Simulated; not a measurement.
Calculated with an electronic-structure code (gas phase, PBE0-D4/def2-TZVP geometries, no zero-point term in ΔE). CCSD(T)/CBS adds triple-zeta CCSD(T) − MP2 to the extrapolated MP2 energy (def2 sets, frozen cores). DFT in def2-TZVPP. B3LYP here is the variant with VWN-RPA as its local correlation; programs differ in this. For Ge outer-core shells are correlated without core-valence functions, which leaves a few kJ/mol of doubt a bond. Scalar relativity is left out up to krypton.

Reaction (redistribution): `[CH3][GeH]([CH3])[CH3]` + `C#[C][GeH2][Cl]` → `C#[C][GeH]([CH3])[CH3]` + `[CH3][GeH2][Cl]`

Q: Is it downhill or uphill in electronic energy at CCSD(T)/CBS, and by how much? (Best estimate.)

A: The calculation gave: Downhill: ΔE = -0.19 eV.

Q: What do these levels give: PBE-D4, B3LYP-D4, r2SCAN, PBE0, B3LYP, SCS-MP2/def2-TZVPP? (Best estimate.)

A: The calculation gave: PBE-D4 -0.18, B3LYP-D4 -0.19, r2SCAN -0.19, PBE0 -0.19, B3LYP -0.19, SCS-MP2/def2-TZVPP -0.17 eV.

Largest T1 diagnostic among the species: 0.011.

Wall times of runs on species here: PBE0-D4/def2-TZVP vibrational analysis (3 runs), 50 s to 2.5 min each. They ran on 2 to 4 threads of Intel Xeon Platinum 8488C (where recorded). Some shared hosts; development build.
